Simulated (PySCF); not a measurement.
A series of derivatives of C=N[SiH2]C(C)C

Parent skeleton `[CH2:1]=[N:2][SiH2:3][CH:4]([CH3:5])[CH3:6]`; one hydrogen on atom 5 is replaced by X. Hydrogens on one atom are averaged.

Level of theory: shieldings: GIAO PBE0/pcSseg-1, GFN2-xTB structure, in PySCF 2.14.0 with density-fitted response routines (relativity neglected, equivalent nuclei averaged, single conformer, no solvent model).

Chemical shifts δ = σref − σ; 13C, 29Si, 1H vs TMS; NH3 for 15N, all at this level.

Parent (X = H): C1 171.0, N2 427.2, Si3 -27.8, C4 19.9, C5 20.6, C6 20.6, H(C1) 8.73, H(Si3) 4.88, H(C4) 0.94 ppm. Effects are Δδ = δ(X) − δ(H), positive for deshielding.

Known members:
```tsv
X	C1	N2	Si3	C4	C5	C6	H(C1)	H(Si3)	H(C4)
OH	+2.4	-20.1	+4.8	+10.3	+52.9	-8.1	-0.16	+0.11	+0.47
C(S)CH3	+7.1	-21.7	+2.7	-5.2	+46.6	-2.6	-0.28	-0.05	+0.63
vinyl	+4.1	-5.1	+3.0	+0.1	+26.5	-1.2	-0.06	-0.01	+0.36
NHCH3	+2.0	-7.8	-2.4	+3.6	+40.4	-3.8	-0.02	+0.13	+0.46
COCH3	-6.7	+20.5	-3.4	+0.5	+31.0	-2.6	-0.19	+0.16	+0.21
```

Four more derivatives gave (Δδ, ppm):
```
compound    C1    N2   Si3    C4     C5    C6  H(C1)  H(Si3)  H(C4)
       1  +1.7  -7.7  +7.2  +5.6  +18.6  -1.9  -0.10   +0.05  -0.14
       2  +1.1  -3.8  +7.1  +0.0  +21.7  -1.5  -0.09   +0.02  -0.30
       3  -0.5  +0.9  +3.3  +7.0  +47.4  -6.0  -0.07   -0.15  +0.63
       4  +1.0  -5.3  -1.9  -5.5  +33.2  -4.0  -0.02   +0.08  +0.49
```

Question: Their substituents are CH2CN, CH2F, CHO, OCOCH3. Which is which?

Answer: 1: X = CH2CN (C=N[SiH2][C@H](C)CCC#N); 2: X = CH2F (C=N[SiH2][C@@H](C)CCF); 3: X = OCOCH3 (C=N[SiH2][C@@H](C)COC(C)=O); 4: X = CHO (C=N[SiH2][C@@H](C)CC=O).

Experimental scales use liquid or dissolved standards, which lie at an offset from isolated NH3 (liquid NH3: subtract about 20 ppm). Unscaled 15N shifts of sp2 nitrogen come out 20 to 40 ppm too high even then.

Run times: 10 timed runs behind this (PBE0/pcSseg-1 NMR shielding; inputs of 17 to 23 atoms) needed 38 to 83 s of wall time each (median 46 s), on one thread of various Arm Neoverse processors. The hosts were shared with other jobs, which can slow a run.
